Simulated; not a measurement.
Question: All-electron atom: the lawrencium ion Lr63+ in [Kr] 4d4. Method: scalar-relativistic Kohn-Sham, LB94 model potential, spin-polarised, spherical densities, finite nucleus; open shells are filled with parallel spins first (spin-orbit coupling, left out, can overturn this in heavy ions); Fermi nuclear charge, rms radius 5.95 fm (estimated from 0.836 A^(1/3) + 0.57 fm); computed with a radial shooting solver on a logarithmic mesh with Libxc functionals. Some entries of the table are withheld. Estimate them.

orbital,occ.,eigenvalue (eV),<1/r> (bohr^-1),<r> (bohr)
1s down,1,-157985.3,153.2,0.01141
1s up,1,-157985.0,153.2,0.01141
2s up,1,-33968.41,36.21,0.04780
2s down,1,-33966.55,36.22,0.04779
2p up,3,-27691.79,28.05,0.04622
2p down,3,-27690.09,28.06,0.04621
3s up,1,-11555.83,13.30,0.1227
3s down,1,-11553.49,13.29,0.1228
3p up,3,-9840.249,11.08,0.1290
3p down,3,-9838.789,11.07,0.1291
3d up,5,-8642.373,10.12,(1)
3d down,5,-8638.273,10.11,(2)
4s up,1,-5404.075,(3),(4)
4s down,1,-5395.189,(5),(6)
4p up,3,-4783.957,5.481,0.2645
4p down,3,-4773.583,5.490,0.2642
4d up,4,-4309.788,5.063,0.2630
4d down,0,-4300.198,5.075,0.2626

Answer: 
(1) 3d up <r> (bohr): 0.1177
(2) 3d down <r> (bohr): 0.1178
(3) 4s up <1/r> (bohr^-1): 6.316
(4) 4s up <r> (bohr): 0.2475
(5) 4s down <1/r> (bohr^-1): 6.331
(6) 4s down <r> (bohr): 0.2472

Time and hardware: the run behind this took 0.19 s of wall time on one thread (processor not recorded).
